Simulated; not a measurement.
Gas-phase electronic energies from the program, PBE0-D4/def2-TZVP geometries. CCSD(T)/CBS adds triple-zeta CCSD(T) − MP2 to the extrapolated MP2 energy (def2 sets, frozen cores). This one scheme is used for every species. Functionals use def2-TZVPP. HSE06 is defined as in plane-wave codes. def2 core potentials past Kr. For Y outer-core shells are correlated without core-valence functions, which leaves a few kJ/mol of doubt a bond. One conformer a species, not always the lowest.

Consider the formal exchange of groups at a Y–N bond: `[CH3][Y]([NH2])[F]` + CH₄ → `[CH3][Y]([CH3])[F]` + NH₃.

`[CH3][Y]([NH2])[F]`:

```xyz
9

C    -1.291   -0.772    0.930
Y     0.017    0.875   -0.163
N     1.800    0.231   -1.145
F    -0.545    2.800   -0.163
H    -1.448   -0.557    1.997
H    -2.300   -0.866    0.503
H    -0.844   -1.774    0.881
H     2.473    0.788   -1.658
H     2.139   -0.725   -1.182
```

CH₄:

Z-matrix (Å, degrees):
```
C
H 1 1.090
H 1 1.090 2 109.5
H 1 1.090 2 109.5 3 -120.0
H 1 1.090 2 109.5 3 120.0
```

`[CH3][Y]([CH3])[F]`:

```xyz
10

C    -0.021    1.744    0.849
Y    -1.049    0.002   -0.336
C     0.561   -1.571   -0.988
F    -2.644   -0.770    0.566
H     0.655    1.323    1.608
H     0.610    2.380    0.211
H    -0.708    2.411    1.384
H     0.256   -2.615   -0.846
H     1.481   -1.427   -0.404
H     0.859   -1.476   -2.044
```

NH₃:

```xyz
4

N    -0.099   -0.256   -0.065
H     0.878   -0.159   -0.312
H    -0.603    0.478   -0.549
H    -0.176   -0.064    0.926
```

```json
{"level": "revPBE-D4", "ΔE (kJ/mol)": "125.7", "difference from CCSD(T)/CBS": "-4.5"}
{"level": "BLYP-D4", "ΔE (kJ/mol)": "131.2", "difference from CCSD(T)/CBS": "1.0"}
{"level": "r2SCAN-D4", "ΔE (kJ/mol)": "129.2", "difference from CCSD(T)/CBS": "-1.0"}
{"level": "PBE0-D4", "ΔE (kJ/mol)": "126.5", "difference from CCSD(T)/CBS": "-3.7"}
{"level": "ωB97M-V", "ΔE (kJ/mol)": "130.3", "difference from CCSD(T)/CBS": "0.1"}
{"level": "PBE0", "ΔE (kJ/mol)": "126.9", "difference from CCSD(T)/CBS": "-3.3"}
{"level": "r2SCANh", "ΔE (kJ/mol)": "129.4", "difference from CCSD(T)/CBS": "-0.8"}
{"level": "r2SCAN0", "ΔE (kJ/mol)": "129.5", "difference from CCSD(T)/CBS": "-0.7"}
{"level": "HSE06", "ΔE (kJ/mol)": "126.5", "difference from CCSD(T)/CBS": "-3.7"}
{"level": "HF/def2-SVP", "ΔE (kJ/mol)": "148.7", "difference from CCSD(T)/CBS": "18.5"}
{"level": "CCSD/def2-SVP", "ΔE (kJ/mol)": "149.3", "difference from CCSD(T)/CBS": "19.1"}
{"level": "HF/def2-TZVPP", "ΔE (kJ/mol)": "140.2", "difference from CCSD(T)/CBS": "10.0"}
{"level": "CCSD/def2-TZVPP", "ΔE (kJ/mol)": "132.6", "difference from CCSD(T)/CBS": "2.4"}
{"level": "CCSD(T)/def2-TZVPP", "ΔE (kJ/mol)": "131.8", "difference from CCSD(T)/CBS": "1.6"}
{"level": "MP2/CBS(def2)", "ΔE (kJ/mol)": "133.6", "difference from CCSD(T)/CBS": "3.4"}
{"level": "CCSD/CBS(def2)", "ΔE (kJ/mol)": "131.0", "difference from CCSD(T)/CBS": "0.8"}
{"level": "CCSD(T)/CBS", "ΔE (kJ/mol)": "130.2", "difference from CCSD(T)/CBS": "0"}
```

Largest T1 diagnostic among the species: 0.013.

In def2-TZVPP, CCSD(T) changes the Hartree–Fock value by −8.4 kJ/mol (the triples alone add −0.8 kJ/mol) and MP2 changes it by −5.1 kJ/mol. Leaving LDA and LC-ωPBE aside and taking each functional with its dispersion term where it has one, the values, not all of them listed here, spread over 10.5 kJ/mol, from PBE-D4 to CAM-B3LYP-D4.

CCSD(T)/CBS has its own doubt, a few kJ/mol and more with outer-core shells, so smaller differences from it don't rank the levels.

Wall-clock times of runs on species here (4 to 10 atoms): revPBE-D4/def2-TZVPP single point (4 runs), 0.25 to 2.4 s each; CAM-B3LYP-D4/def2-TZVPP single point (4 runs), 0.35 to 3.3 s each; B3LYP-D4/def2-TZVPP single point (4 runs), 0.4 to 4.4 s each; CCSD(T)/def2-SVP single point (4 runs), 0.2 to 5.5 s each; wB97M-V/def2-TZVPP single point (4 runs), 0.9 to 11 s each; CCSD(T)/def2-TZVPP single point (4 runs), 0.55 s to 1.8 min each. They ran on 2 to 4 threads of various AMD EPYC, Arm Neoverse and Intel Xeon processors (where recorded). Some hosts were shared, and the program was a development build.
